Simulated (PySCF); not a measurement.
Compound: Mo(C2H2)(CO)5, C7H2MoO5 (singlet state).
Bonds: Mo1–C2, Mo1–C3, Mo1–C6, Mo1–C8, Mo1–C10, Mo1–C12, Mo1–C14, C2–C3, C6–O7, C8–O9, C10–O11, C12–O13, C14–O15. Hydrogens: H4 on C2; H5 on C3.

The calculation used PBE0-D3(BJ)/def2-SVP geometry optimisation, gas phase, def2 core potentials past Kr (PySCF).

What internal coordinates does the optimisation give?

```csv
bond,length (bohr)
"Mo1–C2, Mo1–C3",4.427
Mo1–C6,3.783
Mo1–C8 and 3 like bonds,3.873
C2–C3,2.354
"C2–H4, C3–H5",2.042
C6–O7,2.168
C8–O9 and 3 like bonds,2.159
```

Bonds in one row agree within 0.02 bohr and their mean is given. A selection of angles:
```csv
angle,degrees
C2–Mo1–C3,30.8
C2–Mo1–C6,164.5
C2–Mo1–C8,88.8
C2–Mo1–C12,78.2
C2–Mo1–C14,109.1
C6–Mo1–C8,91.5
C6–Mo1–C12,86.3
C8–Mo1–C10,177.4
C8–Mo1–C12,89.9
C12–Mo1–C14,172.7
Mo1–C2–C3,74.6
Mo1–C2–H4,127.9
C3–C2–H4,157.5
Mo1–C6–O7,179.9
Mo1–C8–O9,179.4
```

The 7 C–Mo bonds span 2.002 Å (Mo1–C6) to 2.343 Å (Mo1–C2), a spread of 0.341 Å. Mo1 (molybdenum bonded to 7 C) has angles from 30.8° to 177.4°.

Point group: C2v (every atom within 0.08 Å of its image). Not checked by PBE0-D3(BJ)/def2-SVP frequencies.

The PBE0-D3(BJ)/def2-SVP geometry optimisation behind this (15 atoms in its input) took 14 min on one thread of AMD EPYC, with a peak memory of 1.1 GiB. The host was shared with other jobs, which can slow a run.
